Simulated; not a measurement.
An input meant for Si₂₁H₃₀ (charge 0, triplet).

```yaml
crystal:
  periodic: [false, false, false]
  atoms:
    - {symbol: Si, position_ang: [1.342305, -4.062338, -1.599859]}
    - {symbol: Si, position_ang: [-1.803070, 1.603760, -3.458526]}
    - {symbol: Si, position_ang: [0.989158, -0.823566, -3.646837]}
    - {symbol: Si, position_ang: [-1.202863, -1.455241, -0.734880]}
    - {symbol: Si, position_ang: [-1.146262, 2.112565, 0.873166]}
    - {symbol: Si, position_ang: [0.477265, -1.455007, 0.991862]}
    - {symbol: Si, position_ang: [0.633475, 2.060642, -0.741171]}
    - {symbol: Si, position_ang: [-1.805197, -0.803134, 3.762004]}
    - {symbol: Si, position_ang: [1.015006, 1.628957, 3.773209]}
    - {symbol: Si, position_ang: [3.520059, -0.994635, -1.012362]}
    - {symbol: Si, position_ang: [-2.623957, 0.098766, -1.841373]}
    - {symbol: Si, position_ang: [-2.576205, 0.613805, 2.044822]}
    - {symbol: Si, position_ang: [-0.174227, -2.551256, -2.557665]}
    - {symbol: Si, position_ang: [-0.568713, -2.550998, 2.785019]}
    - {symbol: Si, position_ang: [2.269851, -2.683461, 0.056471]}
    - {symbol: Si, position_ang: [-0.505543, 0.389277, -4.986945]}
    - {symbol: Si, position_ang: [-0.402469, 3.230822, -2.500663]}
    - {symbol: Si, position_ang: [1.975753, 0.516480, -1.969503]}
    - {symbol: Si, position_ang: [-0.187070, 3.309879, 2.656634]}
    - {symbol: Si, position_ang: [1.821786, 0.126104, 2.149766]}
    - {symbol: Si, position_ang: [-0.417374, 0.432499, 5.196006]}
    - {symbol: H, position_ang: [2.358529, -4.573498, -2.572807]}
    - {symbol: H, position_ang: [0.620501, -5.222359, -0.985396]}
    - {symbol: H, position_ang: [-3.010947, 2.207484, -4.113759]}
    - {symbol: H, position_ang: [2.131055, -1.372021, -4.452747]}
    - {symbol: H, position_ang: [-2.202408, -2.421789, -0.158208]}
    - {symbol: H, position_ang: [-2.152245, 3.001874, 0.193004]}
    - {symbol: H, position_ang: [1.675664, 2.946661, -0.118432]}
    - {symbol: H, position_ang: [-3.028446, -1.294740, 4.479925]}
    - {symbol: H, position_ang: [2.212105, 2.159185, 4.506467]}
    - {symbol: H, position_ang: [4.276781, -1.554789, -2.180645]}
    - {symbol: H, position_ang: [4.505469, -0.346012, -0.093895]}
    - {symbol: H, position_ang: [-3.456191, -0.896964, -2.601465]}
    - {symbol: H, position_ang: [-3.555934, 0.836235, -0.936078]}
    - {symbol: D, position_ang: [-3.439565, -0.210368, 1.146360]}
    - {symbol: H, position_ang: [-3.471489, 1.632195, 2.694233]}
    - {symbol: H, position_ang: [-1.197864, -3.176434, -3.457405]}
    - {symbol: H, position_ang: [-1.453690, -3.669427, 2.333336]}
    - {symbol: H, position_ang: [0.444099, -3.086740, 3.750499]}
    - {symbol: H, position_ang: [3.059188, -3.401374, 1.108265]}
    - {symbol: H, position_ang: [-1.345843, -0.544779, -5.802785]}
    - {symbol: H, position_ang: [0.229289, 1.311057, -5.910745]}
    - {symbol: H, position_ang: [0.594385, 3.701194, -3.515796]}
    - {symbol: H, position_ang: [-1.182165, 4.407908, -2.005214]}
    - {symbol: H, position_ang: [2.790818, 1.546189, -2.707068]}
    - {symbol: H, position_ang: [0.723088, 4.397107, 2.179497]}
    - {symbol: H, position_ang: [-1.234757, 3.903294, 3.547978]}
    - {symbol: H, position_ang: [2.693552, 0.884215, 1.199847]}
    - {symbol: H, position_ang: [2.722344, -0.840519, 2.868713]}
    - {symbol: H, position_ang: [-1.224869, 1.365987, 6.044352]}
    - {symbol: H, position_ang: [0.365540, -0.477089, 6.092094]}
basis:
  gaussian: {orbitals: 6-31G, fitting: {mean_field: def2-universal-jkfit}}
magnetization: {spin_polarized: true, initial_magnetization: 2}
hamiltonian: {xc: {name: B97}}
scf: {lower_state_search: off}
output: {forces: true}
```

```sh
$ dft run in.yaml --threads 2 --pin off --events-out ev --progress --plain --max-ram 20480MiB --backend cuda --devices 0, --max-vram 18GiB
```

Task: Predict how the program answers.

Result: The input was rejected before any iteration. An element symbol is wrong.
```
Error: YAML parse error: error: line 38 column 16: `D` is not an element symbol (H … Og, case-exact)
36 |     - {symbol: H, position_ang: [-3.456191, -0.896964, -2.601465]}
37 |     - {symbol: H, position_ang: [-3.555934, 0.836235, -0.936078]}
38 |     - {symbol: D, position_ang: [-3.439565, -0.210368, 1.146360]}
39 |     - {symbol: H, position_ang: [-3.471489, 1.632195, 2.694233]}
40 |     - {symbol: H, position_ang: [-1.197864, -3.176434, -3.457405]}
```

Run time: the run behind this (51 atoms in its input) lasted 0.05 s of wall time on one NVIDIA H100 GPU, with 2 threads of AMD EPYC 7R13. The host and GPU were shared, and the program was a development build.
